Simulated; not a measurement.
## Energy profile

The step: CH₆OSi ([CH3][O][SiH3]) + HF → SiH₃F ([F][SiH3]) + CH₄O ([CH3][OH]); bonds formed: Si1–F8, O2–H7; bonds broken: Si1–O2, H7–F8 (atoms numbered as in the saddle structure below).

```csv
atom,x (Å),y (Å),z (Å)
Si1,-0.6788,0.2892,1.0957
O2,0.6826,0.0750,-0.0661
C3,0.6251,-0.7837,-1.1984
H4,-0.2989,0.6735,2.4697
H5,-1.9741,0.7414,0.5384
H6,-0.8884,-1.2008,1.2024
H7,0.6604,1.1748,-0.1320
F8,0.0284,2.0505,0.5198
H9,1.6293,-0.8795,-1.6090
H10,0.2673,-1.7580,-0.8658
H11,-0.0529,-0.3826,-1.9547
```

Electronic energies by CCSD(T) at an estimated basis limit (MP2 extrapolated from triple and quadruple zeta, plus CCSD(T) − MP2 in triple zeta), on PBE0-D4/def2-TZVP structures; CH$_{7}$FOSi, closed shell; no counterpoise correction. Program: an electronic-structure code. Basis: def2-TZVPP and def2-QZVPP. Cores are frozen in the correlated methods. Extrapolation: Hartree–Fock as exp(−7.88 √X), correlation as X^−2.97.

Task: Give the profile in kJ/mol, counted from the separated reactants. (An estimate is asked for; the value comes from the calculation.)

Result: Computed:
```tsv
point	kJ/mol
separated: CH$_{6}$OSi (linked as [CH3][O][SiH3]; Si1, O2, C3, H4, H5, H6, H9, H10, H11; singlet) + HF (H7, F8; singlet)	0.0
start structure	-37.5
saddle	61.1
end structure	-55.1
separated: SiH$_{3}$F (linked as [F][SiH3]; Si1, H4, H5, H6, F8; singlet) + CH$_{4}$O (linked as [CH3][OH]; O2, C3, H7, H9, H10, H11; singlet)	-39.0
```

The T1 diagnostic stays at or below 0.012.

Steps of this kind, hydrogen fluoride cutting a network bond, underlie vapour etching and the fluorination step of atomic layer etching.

For scale, one of the runs: CCSD(T)/def2-TZVPP, 233 basis functions (an equivalent command: `dft run in.yaml --threads 4`). The run took 42 s on 4 CPU threads (shared host), with 4.2 GiB of host memory at its peak.
